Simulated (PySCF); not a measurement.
BCl2Et, C2H5BCl2.
Bonds: B1–Cl2, B1–Cl3, B1–C4, C4–C5. Hydrogens: H6, H7 on C4; H8, H9, H10 on C5.

The closed-shell ground state was solved at several levels (PySCF, density fitting, gas phase, non-relativistic). Isolated species at its PBE0-D3(BJ)/def2-SVP geometry (one conformer only).

| level | basis functions | total energy (Eh) | HOMO (eV) | LUMO (eV) | gap (eV) | dipole (D) |
| --- | --- | --- | --- | --- | --- | --- |
| PBE0/pcSseg-1 | 124 | -1024.0763 | -8.92 | -1.33 | 7.59 | 1.65 |
| wB97X-D/def2-SVPD | 154 | -1024.1850 | -10.79 | 0.48 | 11.27 | 1.63 |

(1) What might B3LYP/pcSseg-1 (124 basis functions) give for the same quantities?

(2) Over all these levels, which gives the widest orbital gap and which the narrowest?

(3) How far do the dipole and the HOMO energy spread over the levels?

Results:

(1) Total energy -1024.5527 Eh, HOMO -8.67 eV, LUMO -1.49 eV, gap 7.18 eV, dipole 1.58 D.

(2) wB97X-D/def2-SVPD (range-separated hybrid) has the widest, 11.27 eV, and B3LYP/pcSseg-1 (global hybrid, 20 % exact exchange) the narrowest, 7.18 eV. Functional and basis both differ between the two, so the spread mixes both effects.

(3) The dipole runs from 1.58 to 1.65 D (mean 1.62 D) and the HOMO from -10.79 to -8.67 eV.

Note: wB97X-D ran without an empirical dispersion term, which enters the total energy and its gradient alone.

Wall time of the runs with 10 atoms in the input: B3LYP/pcSseg-1 NMR shielding, 19 s; PBE0/pcSseg-1 NMR shielding, 33 s; TDDFT wB97X-D/def2-SVPD, 44 s. They ran on one thread of Intel Xeon at 2.5 GHz. This isn't a like-for-like benchmark. The hosts were shared with other jobs.
